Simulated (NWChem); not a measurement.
```json
[
 {"": "A", "SMILES": "OB1C=NC1", "formula": "C2H4BNO", "geometry optimised at": "B3LYP/6-31G* (spherical d)"},
 {"": "B", "SMILES": "C#CB(N)O", "formula": "C2H4BNO", "geometry optimised at": "B3LYP/6-31G* (spherical d)"},
 {"": "C", "SMILES": "N(BC)=C=O", "formula": "C2H4BNO", "geometry optimised at": "B3LYP/6-31G* (spherical d)"},
 {"": "D", "SMILES": "N[SiH]1N=CC=N1", "formula": "C2H5N3Si", "geometry optimised at": "B3LYP/6-31G* (spherical d)"}
]
```

Task: Rank by dipole moment, lowest first, as NWChem gives it at LDA (Slater exchange, VWN5)/def2-TZVP. Flexible species stand in one conformer each, which need not be the lowest.

Result: B (0.80 D), D (1.30 D), C (1.83 D), A (2.64 D)
